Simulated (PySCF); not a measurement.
PySCF 2.14 output of an unrestricted PBE calculation on a single atom or ion in cc-pVTZ-X2C, with the spin-free X2C one-electron Hamiltonian (Gaussian nucleus):

```
SCF conv_tol = 1e-09
number electrons alpha = 51  beta = 44
    J. P. Perdew, K. Burke, and M. Ernzerhof.,  Phys. Rev. Lett. 77, 3865 (1996)
    J. P. Perdew, K. Burke, and M. Ernzerhof.,  Phys. Rev. Lett. 78, 1396 (1997)
    J. P. Perdew, K. Burke, and M. Ernzerhof.,  Phys. Rev. Lett. 77, 3865 (1996)
    J. P. Perdew, K. Burke, and M. Ernzerhof.,  Phys. Rev. Lett. 78, 1396 (1997)
cycle= 1 E= -30394.0555354012  delta_E= -0.0325  |g|= 0.214  |ddm|= 0.43
cycle= 2 E= -30394.0451408898  delta_E= 0.0104  |g|= 0.335  |ddm|= 0.164
cycle= 3 E= -30394.0601088575  delta_E= -0.015  |g|= 0.0296  |ddm|= 0.117
cycle= 4 E= -30394.0602659216  delta_E= -0.000157  |g|= 0.00332  |ddm|= 0.0143
cycle= 5 E= -30394.0602688906  delta_E= -2.97e-06  |g|= 0.000559  |ddm|= 0.00224
cycle= 6 E= -30394.0602689662  delta_E= -7.57e-08  |g|= 2.29e-05  |ddm|= 0.000323
cycle= 7 E= -30394.0602689664  delta_E= -1.78e-10  |g|= 2.38e-06  |ddm|= 3.52e-05
converged SCF energy = -30394.0602689664  <S^2> = 15.759351  2S+1 = 8.0023375
```

The run itself started from symmetry-adapted Hartree-Fock orbitals and held the occupation by maximum overlap, on a logarithmic radial grid, so the iterations belong to that start.

Problem. Which element, charge and spin multiplicity is this?

Solution. Am (americium, neutral), multiplicity 8; the state was [Rn] 5f7 7s2, high-spin 8S determinant.

Spin-orbit coupling, which splits the p, d and f shells strongly at this Z, is absent.

Time and hardware: the PySCF run behind this took 6.8 s of wall time on 2 threads of Arm Neoverse V1. The host was shared, so the time is rough. Work shared with other runs, such as the integrals, isn't counted.
